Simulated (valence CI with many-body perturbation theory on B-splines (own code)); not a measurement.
Values are calculated unless marked as measured or tabulated.
# A CI+MBPT run for Fr⁵⁶⁺

Method: configuration interaction combined with many-body perturbation theory (CI+MBPT): three valence electrons over a frozen Dirac-Fock core [Ar] 3d10, a basis of 11 s, 11 p, 10 d, 8 f, 5 g, 2 h functions for each j, with the one-electron correlation potential Σ1 (screened to all orders), the two-electron term Σ2, the three-electron term Σ3, Breit, model QED; selected single and double excitations, second order for the rest, scaled by the run's own slope (own B-spline code, finite nucleus).

Command, and the settings that its task file holds:

```sh
python run_cv.py task.json out
```

```
atom Fr  Z=87  mass_number=223  rms_radius_fm=5.6951
core [Ar] 3d10
valence 4s2 4p1
avg = 1
basis = M
breit = 1
cap = 32000
capref = 2000
cscale = 1
de = 0.0
dress = 0
eps = 2e-08
extrap = 1
h = 0.27
hh = 1
l2 = 3
lcore = 6
maxit = 60
n2 = 5
natural = 1
nlev = 150
nno = [5, 5, 5, 4, 2, 1]
nroot = 36
nsp = [6, 6, 5, 4, 3, 1]
pt2 = 1
qed = 1
rpa = 1
s1 = 1
s2 = 1
s3 = 1
screen = 1
tol = 2e-05
whole = 1
```

Q: Roughly how long does this run take on one core of Arm Neoverse V1, and how much memory?

A: 100 s on 1 thread of Arm Neoverse V1 (shared host), peak memory 0.84 GiB.

Log. The first blocks belong to the next ion, which gives the ionisation energy. Fields: 2J, parity (1 odd), roots, reference size, generating configurations, candidates as configurations/state functions, variational space P, stored matrix elements, Davidson steps; e2 is the range of second-order energies in hartree. The first line gives the box (bohr), its intervals, the orbitals and the steps of their self-consistent field. Window is the range of levels sought, series limit the energy at which the first omitted orbital would enter, core excitation an estimate of the first excitation out of the core, left out the lowest levels not solved, and shifts from estimates the range by which levels moved from their first estimate, all in cm⁻¹.

```
rmax 4.1 intervals 58 orbitals 83 references ['4s2 4p', '4s 4p2', '4s2 4d', '4s2 4f', '4p3'] scf 2 t 1.5
2J=0 par=0 roots 2 ref 18 generators 2 cand 398/398 P 396/396 nnz 0 it 0
2J=0 par=0 roots 2 ref 18 generators 4 cand 20/20 P 409/409 nnz 0 it 0
   second order: generators 6 cand 7/7 e2 -0.00000 -0.00000
reference levels 1233, estimated 451, window 10285531 1/cm; series limit 22025696, core excitation 19686719
2J=1 par=1 roots 14 ref 79 generators 18 cand 6622/10568 P 4393/6399 nnz 4.6e+06 it 5
2J=1 par=1 roots 14 ref 79 generators 26 cand 4934/8215 P 6958/10746 nnz 1.2e+07 it 5
   second order: generators 35 cand 4214/6686 e2 -0.00001 -0.00000
2J=1 par=0 roots 13 ref 79 generators 22 cand 8152/12630 P 4313/6400 nnz 4.8e+06 it 5
2J=1 par=0 roots 13 ref 79 generators 30 cand 6702/10526 P 6222/9547 nnz 1e+07 it 6
   second order: generators 33 cand 5873/9170 e2 -0.00002 -0.00000
2J=3 par=1 roots 25 ref 131 generators 24 cand 8534/19738 P 3293/6399 nnz 5e+06 it 5
2J=3 par=1 roots 25 ref 131 generators 33 cand 8104/19635 P 8753/19610 nnz 3.9e+07 it 7
   second order: generators 46 cand 5237/12771 e2 -0.00002 -0.00000
2J=3 par=0 roots 21 ref 133 generators 24 cand 8351/19213 P 3127/6400 nnz 5.3e+06 it 5
2J=3 par=0 roots 21 ref 133 generators 30 cand 7069/16726 P 7546/16703 nnz 3.1e+07 it 7
   second order: generators 37 cand 5143/12686 e2 -0.00002 -0.00000
2J=5 par=0 roots 23 ref 148 generators 22 cand 9077/24101 P 2815/6399 nnz 5.5e+06 it 4
2J=5 par=0 roots 23 ref 148 generators 30 cand 7951/21840 P 8224/20875 nnz 4.6e+07 it 5
   second order: generators 38 cand 5337/15956 e2 -0.00002 -0.00000
2J=5 par=1 roots 26 ref 139 generators 22 cand 9255/24691 P 2945/6399 nnz 5.1e+06 it 5
2J=5 par=1 roots 26 ref 139 generators 31 cand 7832/21791 P 9061/23471 nnz 5.7e+07 it 8
   second order: generators 47 cand 4465/13332 e2 -0.00002 -0.00000
2J=7 par=1 roots 22 ref 118 generators 19 cand 9142/25387 P 2865/6399 nnz 5.1e+06 it 5
2J=7 par=1 roots 22 ref 118 generators 27 cand 7477/21765 P 8500/22869 nnz 5.6e+07 it 7
   second order: generators 41 cand 4692/15255 e2 -0.00002 -0.00000
2J=9 par=1 roots 13 ref 77 generators 15 cand 7926/21595 P 3072/6396 nnz 5.1e+06 it 5
2J=9 par=1 roots 13 ref 77 generators 20 cand 7518/23066 P 7293/18754 nnz 4e+07 it 9
   second order: generators 33 cand 4703/15485 e2 -0.00002 -0.00001
2J=7 par=0 roots 16 ref 121 generators 15 cand 8984/24795 P 2832/6397 nnz 5.3e+06 it 4
...
2J=11 par=0 roots 2 ref 40 generators 7 cand 4862/13365 P 3538/7562 nnz 7.2e+06 it 4
   second order: generators 12 cand 5304/15693 e2 -0.00003 -0.00002
2J=11 par=1 roots 6 ref 41 generators 7 cand 6084/15778 P 3059/6400 nnz 5.9e+06 it 4
2J=11 par=1 roots 6 ref 41 generators 16 cand 5804/16919 P 5074/12101 nnz 2e+07 it 4
   second order: generators 22 cand 5095/15245 e2 -0.00001 -0.00001
2J=13 par=1 roots 2 ref 14 generators 4 cand 3517/8460 P 1898/3820 nnz 2.5e+06 it 4
2J=13 par=1 roots 2 ref 14 generators 6 cand 3569/8448 P 2870/6196 nnz 6.3e+06 it 4
   second order: generators 13 cand 5057/13315 e2 -0.00002 -0.00001
left out: unestimated 14906302, estimated 11028409, shifts from estimates -4 to 27
operators 3.2
```

The Davidson iterations converged.

No measured spectrum was set against this ion. As an estimate, large intervals hold to a few tenths of a per cent, small ones and those within an open d or f shell to about a per cent.

- Valence energy: -418.0619 hartree
- Ionisation energy: 3636.2 eV (NIST: 3635 ± 5 eV (theoretical))
- Reference configurations for the orbitals: 4s2 4p, 4s 4p2, 4s2 4d, 4s2 4f, 4p3
- Radial orbitals: 83
- Box radius: 4.07 bohr
- Largest variational space: 23471
- Lowest levels: (4s^2 4p1/2) J=1/2 0.00, (4s 4p1/2^2) J=1/2 1067.7, (4s^2 4p3/2) J=3/2 1883.5, (4s 4p1/2 4p3/2) J=3/2 [a] 2808.3, (4s 4p1/2 4p3/2) J=5/2 2896.9, (4s 4p1/2 4p3/2) J=3/2 [b] 3016.7, (4s 4p1/2 4p3/2) J=1/2 3035.9, (4s^2 4d3/2) J=3/2 3570.2, (4s^2 4d5/2) J=5/2 3944.8, (4p1/2^2 4p3/2) J=3/2 4078.8, (4s 4p1/2 4d3/2) J=3/2 [a] 4412.2, (4s 4p1/2 4d3/2) J=5/2 4493.9, (4s 4p1/2 4d3/2) J=1/2 4625.9, (4s 4p1/2 4d3/2) J=3/2 [b] 4646.6 × 10³ cm⁻¹

Levels are named by their leading jj configuration (3d3/2^4 stands for four electrons in 3d with j = 3/2), which in mixed levels can hold well under half, so a name can repeat and another be missing. Letters in brackets count levels of one name in rising energy.
